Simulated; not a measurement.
Ds, 110 electrons, occupied as [Rn] 5f14 6d9 7s1 (a chosen configuration; the ground configuration is not known). All-electron calculation, scalar-relativistic Kohn-Sham, PBE, spin-polarised, spherical densities, point nucleus; open shells are filled with parallel spins first (spin-orbit coupling, left out, can overturn this in heavy ions); hard spherical wall at 2.5 bohr. Program: a radial shooting solver on a logarithmic mesh with Libxc functionals.

Radial electron density D(r) = 4 pi r^2 rho(r):

r (bohr)   D(r) (e/bohr)  spin D(r)
0.0005993          37.96    0.00543
0.0007867          50.23    0.00706
0.001033           65.56    0.00899
0.001366           84.63     0.0112
0.001793           105.9     0.0133
0.002354           128.5     0.0150
0.00309            149.7     0.0157
0.004055           165.8     0.0144
0.005323           172.6     0.0108
0.007043           167.5    0.00517
0.009245           154.1   0.000229
0.01213            144.1   0.000542
0.01593            153.2     0.0103
0.02091            186.4     0.0267
0.02744            222.5     0.0369
0.03631            224.3     0.0323
0.04766            192.2     0.0394
0.06255            185.0     0.0867
0.08211            220.3     0.0994
0.1078             215.1     0.0104
0.1415             161.3     0.0372
0.1857             164.5      0.185
0.2457             167.7     0.0647
0.3225             99.85      0.127
0.4233             69.94      0.301
0.5556             70.37      0.171
0.7293             47.83      0.402
0.9572             29.22      0.471
1.267              21.04       1.08
1.662              13.29       2.11
2.182              2.554      0.643

D(r) has 5 maxima, at r = 0.00545, 0.0319, 0.0926, 0.220, 0.505 bohr, and minima at 0.0126, 0.0568, 0.158, 0.420 bohr, inside which lie 1.78, 10.54, 30.19, 62.85 electrons.

Timing: the calculation behind this took 0.43 s on one thread (processor not recorded).
